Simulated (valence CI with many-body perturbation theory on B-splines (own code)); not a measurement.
**Fr80+ in brief**

Computed by configuration interaction combined with many-body perturbation theory (CI+MBPT): five valence electrons over a frozen Dirac-Fock core [He], a basis of 11 s, 11 p, 10 d, 8 f, 5 g, 2 h functions for each j, with the one-electron correlation potential Σ1, the two-electron term Σ2, the three-electron term Σ3, Breit, model QED; selected CI, second order for the rest, scaled by the run's own slope (own B-spline code, finite nucleus).

The last digits are not significant, and no measured levels were compared; by estimate large intervals hold to a few tenths of a per cent, small ones and those within an open d or f shell to about a per cent. Among the levels kept, up to 7900 cm⁻¹ of a level comes from second order outside the variational space, and about a tenth of that is noise between levels of different J, which matters for small intervals.

Levels are named by their leading jj configuration (3d3/2^4 stands for four electrons in 3d with j = 3/2), which in mixed levels can hold well under half, so a name can repeat and another be missing.

Rates and lifetimes use the calculated energies. Strong lines usually hold to 10 to 20 %, long lifetimes can be off by a factor of two.

Q: What is the ground level?

A: (2s^2 2p1/2^2 2p3/2) J=3/2, composition 49 % 2s²2p³ ²P° + 28 % 2s²2p³ ²D° + 23 % 2s²2p³ ⁴S°, g = 1.291.

Q: What is the ionisation energy?

A: 23576 eV; NIST lists 23570 ± 150 eV (theoretical).

Q: How well does LS coupling describe the low levels?

A: Among the lowest 20 levels the leading LS term, summed over configurations, holds 64 % on average. For single configurations the figures are 63 % in LS and 100 % in jj coupling. Terms mix most in the J = 3/2 level at 13170 eV, where the leading one holds 36 %.

Q: Among levels below 20242 eV, which E1 lines absorb most strongly from the ground level?

A: to (2s^2 2p1/2^2 3d5/2) J=5/2 at 0.09179 nm, f = 0.546; to (2s^2 2p1/2 2p3/2 3d3/2) J=5/2 at 0.07587 nm, f = 0.483; to (2s^2 2p1/2 2p3/2 3d3/2) J=3/2 at 0.07585 nm, f = 0.288.

Q: Where does the other parity begin?

A: At (2s 2p1/2^2 2p3/2^2) J=5/2, 3450 eV.

Q: Name the longest-lived excited levels whose lifetime is computed, and their main decay.

A: (2s^2 2p1/2 2p3/2^2) J=5/2 at 3019 eV lives 23.6 ps, mostly by M1 to (2s^2 2p1/2^2 2p3/2) J=3/2; (2s^2 2p1/2 2p3/2^2) J=1/2 at 3089 eV lives 7.77 ps, mostly by M1 to (2s^2 2p1/2^2 2p3/2) J=3/2; (2s^2 2p1/2 2p3/2^2) J=3/2 at 2997 eV lives 4.18 ps, mostly by M1 to (2s^2 2p1/2^2 2p3/2) J=3/2.

Timing: the calculation behind this took 2.3 min of wall time on one thread of Arm Neoverse V1. The host was shared with other jobs, which can slow a run.
